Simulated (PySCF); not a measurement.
Delta-SCF ions had no search for a lower state. Excitations are Tamm–Dancoff values on a coarser integration grid. The basis has no diffuse functions, so Rydberg states are missing or too high.

Cartesian coordinates (Å):
SMILES: CS(=O)(=O)O
```xyz
9

C      1.0989     0.0981    -0.1165
S     -0.5411    -0.4562     0.2020
O     -0.5636    -1.0891     1.4744
O     -1.0600    -1.1020    -0.9638
O     -1.3150     0.9318     0.3537
H      1.4240     0.7168     0.7179
H      1.1155     0.6539    -1.0522
H      1.7202    -0.7940    -0.1920
H     -1.8788     1.0406    -0.4235
```
Charge 0, multiplicity 1.

Q: What S1–T1 gap (TDA), vertical ionisation energy (Delta-SCF) and total energy does M06-2X/def2-TZVP // PBE0-D3(BJ)/def2-TZVP in PySCF give?

A: 
```yaml
S1–T1 gap (TDA): 0.30 eV
vertical ionisation energy (Delta-SCF): 11.93 eV
total_energy: -664.3700 Ha
```
